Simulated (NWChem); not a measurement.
```
                SMILES          formula  geometry optimised at
-  -------------------  ---------------  ---------------------
A  [OH][Sc]([CH3])[OH]          CH5O2Sc          PBE0/def2-SVP
B           [F][Ge][I]    GeIF, singlet          PBE0/def2-SVP
C                 FBBr            BHBrF          PBE0/def2-SVP
D          [SiH3][GeH]  GeSiH4, singlet          PBE0/def2-SVP
```

Question: Rank by vertical ionisation energy (ΔSCF), lowest first, as NWChem gives it at LDA (Slater exchange, VWN5)/def2-SVP; def2 core potentials past Kr. Flexible species stand in one conformer each, which need not be the lowest.

Answer: A (8.58 eV), D (8.89 eV), B (9.90 eV), C (11.39 eV)
